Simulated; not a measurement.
CH₄AlFGe, SMILES `[F][Al]1[CH2][GeH2]1`. Charge 0, multiplicity 1.

```xyz
8

F    -0.569    0.834    2.956
Al   -0.344    0.356    1.400
C     0.883    0.412   -0.069
Ge   -0.798   -0.651   -0.676
H     1.052    1.325   -0.644
H     1.797   -0.186   -0.071
H    -1.538    0.020   -1.847
H    -0.483   -2.110   -1.048
```

What are the harmonic wavenumbers in cm⁻¹ at PBE0-D4/def2-TZVP (finite differences of forces, unscaled)? (Estimate.)

The calculation gave: 111, 162, 166, 335, 370, 415, 557, 574, 698, 827, 840, 866, 914, 1346, 2120, 2136, 3081, 3150.

Is this a minimum?

Yes, all 18 modes are real.

Give the ideal-gas thermochemistry at 298.15 K and 1 bar (rigid rotor, harmonic oscillator; point group Cs, symmetry number 1).

Zero-point energy 111.7 kJ/mol; H(298) − E = 131.3 kJ/mol; entropy 338.9 J/(mol·K), of which translation 170.0, rotation 112.4, vibration 56.5; G(298) − E = 30.2 kJ/mol.

And at 400, 500, 600, 800 and 1000 K?


```
T (K)  H − E (kJ/mol)  S (J/mol/K)  G − E (kJ/mol)
  400           142.2        370.2            -5.9
  500           154.1        396.8           -44.3
  600           167.0        420.3           -85.2
  800           194.8        460.2          -173.4
 1000           224.6        493.5          -268.8
```

Wall-clock times of runs on this molecule (8 atoms): PBE0-D4/def2-TZVP relaxation, 18 s; PBE0-D4/def2-TZVP vibrational analysis, 87 s. They ran on 2 threads of Intel Xeon Platinum 8581C. The hosts were shared, and the program was a development build.
